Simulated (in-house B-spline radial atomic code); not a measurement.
# Removing one electron from Fl XCVII (Fl96+)

Closed shell [Ne] 3s2 3p6. Computed with a B-spline radial code for spherical atoms: Koopmans values of Dirac-Hartree-Fock plus a diagonal self-energy, in second order or with its direct term screened (direct RPA, with the hole-particle interaction, or full time-dependent Hartree-Fock), linearised in energy; no-pair Dirac-Coulomb Hamiltonian, finite nucleus. Shifts add to the Koopmans value (the ΔSCF shift is orbital relaxation alone); the final value takes TDHF screening with Breit and QED.

The configuration is carried over from the isoelectronic series.

Command:
```bash
python run_mb.py task.json out
```
Settings (nuclear radius in fm, box in bohr, cutoff in hartree):
```
basis_form          2
Z                   114
core_configuration  [Ne] 3s2 3p6
rms_radius          6.10357
mass_number         290
speed_of_light      137.036
box_radius          1.621
lmax                7
intervals           54
virtual_cutoff      51984.0
```

Run time, properties included: 9.6 s on 1 thread of Arm Neoverse N1, on a shared host.

Energies in eV:

```csv
subshell,Koopmans,ΔSCF shift,second order,direct RPA,hole-particle,TDHF,Breit + QED,final
3p3/2,16186.35,-1.141,?,?,?,?,?,?
```

What does the self-energy do to 3p3/2?

It shifts the removal energy by 2.288 eV in second order, 1.902 with direct RPA, 2.148 with the hole-particle term and 2.219 with TDHF screening (quasi-particle weight 0.998); Breit and QED add -29.850 eV. The final value is 16158.71 eV.
